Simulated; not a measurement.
Kinetic energies: the exact non-interacting value of the Kohn-Sham orbitals and orbital-free approximations, as 100 (|E| - |E exact|)/|E exact|, negative where the magnitude is too small. Species: Sb [Kr] 4d10 5s2 5p3; Hs2+ [Rn] 5f14 6d5 7s1. Method: non-relativistic Kohn-Sham, exchange-only PBE, spin-polarised, spherical densities, point nucleus; computed with a radial shooting solver on a logarithmic mesh with Libxc functionals. Every spin shell is full or empty, so the densities are truly spherical. Functionals are evaluated on that one density, not self-consistently.

functional            Sb     Hs2+
exact (hartree)  6312.75  37551.3
Thomas-Fermi       -5.26    -4.18
von Weizsacker    -58.72   -68.01
TF + vW           +36.03   +27.81
TF + vW/9          -0.67    -0.62
TF + vW/5          +3.00    +2.22
LC94               +0.07    +0.04
APBEK              +0.13    +0.06
revAPBEK           +0.30    +0.17
Perdew 92          -0.66    -0.62
Pearson            -0.91    -0.74
LKT               +19.04   +14.23
PG1               +14.95   +11.06
DePristo-Kress     -0.09    -0.19
Ernzerhof          -0.40    -0.44

Timing: of two timed runs behind this, the shorter took 0.2 s of wall time and the longer 0.33 s, on one thread (processor not recorded).
